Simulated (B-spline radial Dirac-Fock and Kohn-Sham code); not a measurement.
U⁵⁺: scattering cross sections and density moments

System: uranium as U⁵⁺ in the configuration [Rn] 5f1.

The run's input, task.json:

```json
{"items": [{
  "Z": 92,
  "q": 5,
  "cfg": [[1, 0, 2], [2, 0, 2], [2, 1, 6], [3, 0, 2], [3, 1, 6], [3, 2, 10], [4, 0, 2], [4, 1, 6], [4, 2, 10], [4, 3, 14], [5, 0, 2], [5, 1, 6], [5, 2, 10], [5, 3, 1], [6, 0, 2], [6, 1, 6]],
  "A": 238,
  "rrms": 5.8571,
  "do": ["scatter"],
  "s": [0.0, 0.05, 0.1, 0.15, 0.2, 0.25, 0.3, 0.35, 0.4, 0.45, 0.5, 0.6, 0.7, 0.8, 0.9, 1.0, 1.1, 1.2, 1.4, 1.6, 1.8, 2.0, 2.5, 3.0, 3.5, 4.0, 5.0, 6.0],
  "pz": [0, 0.1, 0.2, 0.3, 0.4, 0.5, 0.6, 0.8, 1.0, 1.2, 1.4, 1.6, 1.8, 2.0, 2.5, 3.0, 4.0, 5.0, 7.0, 10.0, 15.0, 20.0, 30.0, 40.0, 60.0, 100.0],
  "hv_scatter": [1000, 2000, 8047.8, 10000, 30000, 200000, 500000, 1000000]
}]}
```

Run with: `python xray_run.py task.json out`

Level of theory: relativistic Hartree-Fock (Dirac-Fock) wave functions, averaged over the configuration; a B-spline atomic structure program.

```
Sum of ⟨r⟩                          : 43.04 bohr
Sum of ⟨r²⟩                         : 43.74 bohr²
Sum of ⟨1/r⟩                        : 784.37 per bohr
Langevin diamagnetic susceptibility : -34.6 × 10⁻⁶ cm³/mol
Lamb shielding (α²/3)Σ⟨1/r⟩         : 13920 ppm
```

Coherent scattering is the Thomson cross section weighted by f₀², without anomalous dispersion; incoherent scattering is Klein-Nishina weighted by S. The Lamb formula is the non-relativistic shielding expression. Electron correlation is left out.

| hν (keV) | coherent (b) | incoherent (b) | incoherent per electron (b) |
| --- | --- | --- | --- |
| 1 | 4918 | 0.6515 | 0.00749 |
| 2 | 4611 | 2.202 | 0.0253 |
| 8.0478 | 2559 | 12.10 | 0.139 |
| 10 | 2158 | 14.52 | 0.167 |
| 30 | 624.4 | 28.02 | 0.322 |
| 200 | 29.76 | 32.27 | 0.371 |
| 500 | 5.531 | 24.40 | 0.280 |
| 1000 | 1.462 | 18.14 | 0.209 |

Incoherent scattering overtakes coherent scattering between 30 and 200 keV.

Values without a named source are computed, but for edge energies of neutral atoms, which are taken from tables.
